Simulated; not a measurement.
A set of 12 reactions (group exchange), with CCSD(T)/CBS values in kJ/mol:

| reaction | ΔE |
| --- | --- |
| `C[CH2][AlH][SeH]` + `CCCS` → `[AlH2][SeH]` + `CCCCCS` | 31.1 |
| `O/C=C\Cl` + `CC=O` → `CC(=O)/C=C\O` + HCl | -95.4 |
| `C[SiH2]C(O)F` + `CCCC(=O)O` → `OC(F)[SiH3]` + `CCCC(=O)OC` | 88.0 |
| `[SiH3][CH2][SbH2]` + `C=[CH][GaH2]` → `[SiH3]/C=[CH]\[GaH2]` + `[CH3][SbH2]` | 8.9 |
| `C=C(F)C[SiH3]` + `F[SiH]1C[Se]1` → `[SiH3][SiH]1C[Se]1` + `C=C(F)CF` | 212.1 |
| `[F][Al]1[CH]=[C]1[SiH3]` + `CO[SiH3]` → `CO[SiH2][SiH3]` + `[F][Al]1[CH]=[CH]1` | 16.2 |
| `C[SiH](O)C(N)=O` + `O[SiH](F)F` → `C[SiH](O)[Si](O)(F)F` + `NC=O` | 15.9 |
| `F[SiH2][AlH][Cl]` + `C=CC=N` → `N=C[SiH2]F` + `C=[CH][AlH][Cl]` | -22.7 |
| `BC([SiH3])Cl` + `[AlH2][SH]` → `[SiH3][CH](Cl)[AlH][SH]` + BH₃ | 5.5 |
| `BC([SiH3])Cl` + `CC#CO` → `OC#CC[SiH3]` + `BCCl` | 13.2 |
| `N[SiH](O)Br` + `C/C=N/CF` → `N[SiH](Br)CF` + `C/C=N/O` | 266.1 |
| `[CH3][Al]([OH])[CH2]F` + `C#CSS` → `[OH][Al]([SH])[CH2]F` + `C#CSC` | -104.0 |

Program: an electronic-structure code. Geometries: PBE0-D4/def2-TZVP. ΔE: electronic, gas phase. CCSD(T)/CBS adds triple-zeta CCSD(T) − MP2 to the extrapolated MP2 energy (def2 sets, frozen cores). This one scheme is used for every species. Double bonds are as drawn, so ΔE can hold a change between cis and trans. DFT in def2-TZVPP. B3LYP here is the variant with VWN-RPA as its local correlation; programs differ in this. Elements past krypton have def2 core potentials. For Br, Ga, Sb, Se outer-core shells are correlated without core-valence functions, which leaves a few kJ/mol of doubt a bond. Scalar relativity is left out up to krypton. One conformer a species, not always the lowest. Close contacts that the SMILES don't draw, and that count in the energies: Al···Cl 2.52 Å in `[SiH3][CH](Cl)[AlH][SH]`.

Give the mean, mean absolute and largest difference (level minus CCSD(T)/CBS, kJ/mol) for: PBE-D4, r2SCAN-D4, B3LYP-D4, ωB97X-V, ωB97M-V, B2PLYP, PBE, r2SCAN, PBE0, HF/def2-TZVPP, SCS-MP2/def2-TZVPP, CCSD/def2-TZVPP, SCS-MP2/def2-QZVPP, HF/CBS(def2). (An estimate is asked.)

The program gave:
```json
{"level": "PBE-D4", "mean": "-4.7", "mean absolute": "12.1", "largest": "-31.6"}
{"level": "r2SCAN-D4", "mean": "-2.5", "mean absolute": "5.5", "largest": "-15.7"}
{"level": "B3LYP-D4", "mean": "-2.0", "mean absolute": "5.0", "largest": "-12.1"}
{"level": "ωB97X-V", "mean": "-3.0", "mean absolute": "4.4", "largest": "-11.5"}
{"level": "ωB97M-V", "mean": "-0.3", "mean absolute": "2.5", "largest": "-6.9"}
{"level": "B2PLYP", "mean": "0.1", "mean absolute": "2.4", "largest": "6.1"}
{"level": "PBE", "mean": "-3.9", "mean absolute": "12.4", "largest": "-30.9"}
{"level": "r2SCAN", "mean": "-2.1", "mean absolute": "5.6", "largest": "-14.3"}
{"level": "PBE0", "mean": "-2.7", "mean absolute": "8.3", "largest": "-19.0"}
{"level": "HF/def2-TZVPP", "mean": "1.5", "mean absolute": "9.8", "largest": "26.9"}
{"level": "SCS-MP2/def2-TZVPP", "mean": "1.2", "mean absolute": "4.0", "largest": "8.3"}
{"level": "CCSD/def2-TZVPP", "mean": "-0.6", "mean absolute": "2.3", "largest": "-4.7"}
{"level": "SCS-MP2/def2-QZVPP", "mean": "2.1", "mean absolute": "4.3", "largest": "9.6"}
{"level": "HF/CBS(def2)", "mean": "2.1", "mean absolute": "10.4", "largest": "28.8"}
```

The largest T1 diagnostic in the set is 0.017, for `CC(=O)/C=C\O` (customary mark 0.02).

CCSD(T)/CBS is a level of theory with its own doubt, and the functionals carry their triple-zeta basis error, so these figures describe this set and don't rank the functionals.

Wall-clock times of runs on species here (2 to 18 atoms): PBE-D4/def2-TZVPP single point (47 runs), 0.25 to 6 s each on 2 to 4 threads, plus one NVIDIA H100 GPU for 5 of the runs; B3LYP-D4/def2-TZVPP single point (47 runs), 0.25 to 13 s each on 2 to 4 threads, plus one NVIDIA H100 GPU for 5 of the runs; CCSD(T)/def2-QZVPP single point (3 runs), 0.95 to 59 s each on 2 threads; wB97M-V/def2-TZVPP single point (47 runs), 0.8 to 25 s each on 2 to 4 threads, plus one NVIDIA H100 GPU for 5 of the runs; PBE0-D4/def2-TZVP relaxation (47 runs), 0.65 s to 2 min each on 2 to 4 threads, plus one NVIDIA H100 GPU for 5 of the runs; PBE0-D4/def2-TZVP vibrational analysis (36 runs), 1.5 s to 4.4 min each on 2 to 4 threads. They ran on various AMD EPYC, Arm Neoverse and Intel Xeon processors (where recorded). Some hosts and some GPUs were shared, so the times are rough. The program was a development build.
